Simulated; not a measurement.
Values are calculated unless marked as measured or tabulated.
Ta, 73 electrons, occupied as [Xe] 4f14 5d3 6s2. Level of theory: non-relativistic Kohn-Sham, XLYP, spin-polarised, spherical densities, point nucleus; open shells are filled with parallel spins first (spin-orbit coupling, left out, can overturn this in heavy ions); relativity is left out, which matters for an element this heavy (a radial shooting solver on a logarithmic mesh with Libxc functionals).

Normalised radial functions P(r) = r R(r), r in bohr:

| r | 5d up | 6s up |
|---|---|---|
| 0.003817 | 0.0001 | 0.0335 |
| 0.005215 | 0.0003 | 0.0409 |
| 0.007124 | 0.0006 | 0.0475 |
| 0.009733 | 0.0016 | 0.0511 |
| 0.01319 | 0.0036 | 0.0484 |
| 0.01802 | 0.0081 | 0.0352 |
| 0.02462 | 0.0176 | 0.0081 |
| 0.03363 | 0.0364 | -0.0313 |
| 0.04595 | 0.0695 | -0.0701 |
| 0.06277 | 0.1197 | -0.0821 |
| 0.08576 | 0.1775 | -0.0395 |
| 0.1172 | 0.2095 | 0.0514 |
| 0.1601 | 0.1605 | 0.1185 |
| 0.2169 | 0.0017 | 0.0684 |
| 0.2963 | -0.2153 | -0.0895 |
| 0.4049 | -0.3191 | -0.1735 |
| 0.5531 | -0.1701 | -0.0320 |
| 0.7556 | 0.1823 | 0.2107 |
| 1.032 | 0.5411 | 0.2709 |
| 1.41 | 0.7266 | 0.0315 |
| 1.927 | 0.6911 | -0.3389 |
| 2.632 | 0.5129 | -0.5763 |
| 3.567 | 0.3072 | -0.5622 |
| 4.873 | 0.1410 | -0.3717 |
| 6.658 | 0.0475 | -0.1674 |
| 9.096 | 0.0106 | -0.0476 |
| 12.43 | 0.0013 | -0.0072 |

5d up: eigenvalue -5.185 eV, 2 radial nodes at r = 0.217, 0.651 bohr, <r> = 2.11 bohr, 90 % of the charge inside 3.37 bohr. 6s up: eigenvalue -4.727 eV, 5 radial nodes at r = 0.0264, 0.0993, 0.251, 0.576, 1.45 bohr, <r> = 3.59 bohr, 90 % of the charge inside 5.34 bohr.

The run behind this needed 0.2 s (wall time) on one thread (processor not recorded).
